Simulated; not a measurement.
`[SiH3]CC1[SiH2][SiH2]1` → `CC1[SiH2][SiH2]1` + `[SiH2]`  (silylene formation by 1,1-elimination)

Computed with an electronic-structure code on PBE0-D4/def2-TZVP structures; ΔE is electronic, products minus reactants. CBS: MP2 limit from def2 TZ/QZ plus the TZ coupled-cluster correction, frozen cores. This one scheme is used for every species. Functionals use def2-TZVPP. B3LYP here is the variant with VWN-RPA as its local correlation; programs differ in this. One conformer a species, not always the lowest.

```json
{"level": "PBE0-D4", "ΔE (kcal/mol)": "57.7"}
{"level": "ωB97X-V", "ΔE (kcal/mol)": "57.1"}
{"level": "B3LYP", "ΔE (kcal/mol)": "49.6"}
{"level": "HF/def2-QZVPP", "ΔE (kcal/mol)": "48.8"}
```

Task: What does CCSD(T)/CBS give? (Best estimate.)

Result: The calculation gave: +55.0 kcal/mol. The listed levels differ from it by 2.7, 2.1, -5.4, -6.2 kcal/mol.

Largest T1 diagnostic among the species: 0.014.

The D4 term adds +4.2 kcal/mol with B3LYP and +2.3 kcal/mol with PBE0; it sums over pairs of atoms, weighted by their polarisabilities, and B3LYP, whose exchange is more repulsive, gets the larger term. From PBE to PBE0 (25 % exact exchange), in def2-TZVPP and without D4, ΔE moves by +2.1 kcal/mol. In def2-TZVPP, CCSD(T) changes the Hartree–Fock value by +4.8 kcal/mol (the triples alone add +1.4 kcal/mol) and MP2 changes it by +9.9 kcal/mol.

CCSD(T)/CBS has its own doubt, a few kJ/mol and more with outer-core shells, so smaller differences from it don't rank the levels.

Wall times of runs on species here (3 to 15 atoms): PBE0-D4/def2-TZVP vibrational analysis, 0.9 s on 2 threads; MP2/def2-QZVPP single point (2 runs), 3.3 to 21 s each on 2 to 4 threads, plus one NVIDIA H100 GPU for one of the runs. They ran on AMD EPYC 7R13 or AMD EPYC 7R43 (where recorded). Some hosts and some GPUs were shared, and the program was a development build.
